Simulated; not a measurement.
Results of a calculation; reference values are marked as such.
The silicon ion Si3+, 11 electrons, occupied as [Ne] 3s1. Level of theory: Dirac Kohn-Sham, LDA (Slater exchange, Perdew-Wang correlation), spin-unpolarised, spherical densities, point nucleus (a radial shooting solver on a logarithmic mesh with Libxc functionals).

Normalised radial functions P(r) = r R(r) (large component), r in bohr:

```
   r/bohr * 1s1/2, o 2p1/2, + 3s1/2 (the largest magnitude, 2.67, reaches the edge; | marks zero, & curves that meet)
 0.007364                             o+     *
  0.01056                             o+       *
  0.01513                             o+           *
  0.02169                             o +              *
  0.03083                             |o+                  *
   0.0442                             |o+                      *
  0.06335                             | &                        *
   0.0908                             | + o                      *
   0.1301                             |+    o               *
   0.1865                            +|        o     *
   0.2674                          +  |      *    o
   0.3832                         +   | *          o
   0.5493                          +  *           o
   0.7873                             *+      o
    1.119                             *   o +
    1.605                             *o      +
      2.3                             &     +
    3.297                             &  +
    4.725                             &
    6.773                             &
```

1s1/2: eigenvalue -1816.0 eV, 0 radial nodes, <r> = 0.112 bohr, 90 % of the charge inside 0.200 bohr. 2p1/2: eigenvalue -132.51 eV, 0 radial nodes, <r> = 0.533 bohr, 90 % of the charge inside 0.896 bohr. 3s1/2: eigenvalue -39.688 eV, 2 radial nodes at r = 0.149, 0.712 bohr, <r> = 1.84 bohr, 90 % of the charge inside 2.72 bohr.

The calculation behind this took 0.07 s of wall time on one thread (processor not recorded).
